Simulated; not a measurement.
Task: Ionisation ladder of californium, from Cf LXXIX to Cf XC. Each ion is in the ground configuration listed by NIST, and IE = E(next ion) - E(this ion). Method: scalar-relativistic Kohn-Sham, PBE, spin-polarised, spherical densities, point nucleus; open shells are filled with parallel spins first (spin-orbit coupling, left out, can overturn this in heavy ions); computed with a radial shooting solver on a logarithmic mesh with Libxc functionals.

species      configuration  IE, Delta-SCF (eV)  -e(HOMO) (eV)     HOMO  <r> HOMO (bohr)
Cf LXXIX          [Ar] 3d2             10391.9        10301.2    3d up            0.118
Cf LXXX           [Ar] 3d1                   ?        10494.7    3d up            0.118
Cf LXXXI              [Ar]                   ?        11585.6       3p            0.131
Cf LXXXII     [Ne] 3s2 3p5             11834.2        11757.7  3p down            0.130
Cf LXXXIII    [Ne] 3s2 3p4             12002.8        11927.6  3p down            0.130
Cf LXXXIV     [Ne] 3s2 3p3                   ?        12145.5    3p up            0.129
Cf LXXXV      [Ne] 3s2 3p2             12400.0        12320.6    3p up            0.129
Cf LXXXVI     [Ne] 3s2 3p1             12571.5        12493.5    3p up            0.128
Cf LXXXVII        [Ne] 3s2             14159.2        14081.8       3s            0.125
Cf LXXXVIII       [Ne] 3s1             14355.6        14276.9    3s up            0.125
Cf LXXXIX             [Ne]                   ?          30161       2p           0.0485
Cf XC         [He] 2s2 2p5               30842          30628  2p down           0.0483

Estimate the withheld Delta-SCF values.

Result: Cf LXXX: 10585.5 eV (NIST 10740); Cf LXXXI: 11662.6 eV (NIST 11300); Cf LXXXIV: 12225.4 eV (NIST 11820); Cf LXXXIX: 30376 eV (NIST 29000).

Cost: 13 timed runs behind this took 0.09 to 3.5 s of wall time each (median 0.13 s), on one thread (processor not recorded).
